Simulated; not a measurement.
Reactions of `NB[SiH2]O`.

Calculated with an electronic-structure code (gas phase, PBE0-D4/def2-TZVP geometries, no zero-point term in ΔE). CBS: MP2 limit from def2 TZ/QZ plus the TZ coupled-cluster correction, frozen cores. This one scheme is used for every species. DFT in def2-TZVPP. def2 core potentials past Kr. For Ge, Se, Sn outer-core shells are correlated without core-valence functions, which leaves a few kJ/mol of doubt a bond. Scalar relativity is left out up to krypton. Each species was taken in one conformer, which may not be the lowest.

```json
{"reaction": "`NB[SiH2]O` → `NBO[SiH3]`", "CCSD(T)/CBS(def2) (eV)": "?"}
{"reaction": "`NB[SiH2]O` → `OBN[SiH3]`", "CCSD(T)/CBS(def2) (eV)": "-1.04"}
{"reaction": "`NB[SiH2]O` + `C[O][Sn]([F])([F])[GeH3]` → `O[SiH2][BH][GeH3]` + `C[O][Sn]([NH2])([F])[F]`", "CCSD(T)/CBS(def2) (eV)": "2.10"}
{"reaction": "`NB[SiH2]O` + H₂Se → `NB[SiH2][SeH]` + H₂O", "CCSD(T)/CBS(def2) (eV)": "0.09"}
{"reaction": "`NB[SiH2]O` + `C=C[CH2][AlH][Cl]` → `C=C[SiH2]BN` + `O[CH2][AlH][Cl]`", "CCSD(T)/CBS(def2) (eV)": "1.80"}
{"reaction": "`NB[SiH2]O` + `COC[SiH2]F` → `NBOC[SiH2]F` + `C[SiH2]O`", "CCSD(T)/CBS(def2) (eV)": "?"}
{"reaction": "`NB[SiH2]O` + H₂ → `B[SiH2]O` + NH₃", "CCSD(T)/CBS(def2) (eV)": "?"}
{"reaction": "`NB[SiH2]O` + CH₄ → `CB[SiH2]O` + NH₃", "CCSD(T)/CBS(def2) (eV)": "1.50"}
{"reaction": "`NB[SiH2]O` → `BO[SiH2]N`", "CCSD(T)/CBS(def2) (eV)": "-0.90"}
{"reaction": "`NB[SiH2]O` + HCl → `NB[SiH2]Cl` + H₂O", "CCSD(T)/CBS(def2) (eV)": "-0.21"}
```

Problem. Fill in the missing values. (An estimate is asked.)

Solution. The calculation gave: `NB[SiH2]O` → `NBO[SiH3]`: -1.48 eV; `NB[SiH2]O` + `COC[SiH2]F` → `NBOC[SiH2]F` + `C[SiH2]O`: -2.44 eV; `NB[SiH2]O` + H₂ → `B[SiH2]O` + NH₃: +1.32 eV.

Largest T1 diagnostic: 0.014, for `C[O][Sn]([NH2])([F])[F]`.

Wall times of runs on species here (2 to 13 atoms): PBE0-D4/def2-TZVPP single point (23 runs), 0.05 to 5.5 s each on 2 to 4 threads, plus one NVIDIA H100 GPU for 2 of the runs; PBE0-D4/def2-TZVP vibrational analysis (19 runs), 0.15 s to 2.7 min each on 2 to 4 threads, plus one NVIDIA H100 GPU for 2 of the runs. They ran on various AMD EPYC, Arm Neoverse and Intel Xeon processors (where recorded). Some hosts and some GPUs were shared with other jobs. The program was a development build.
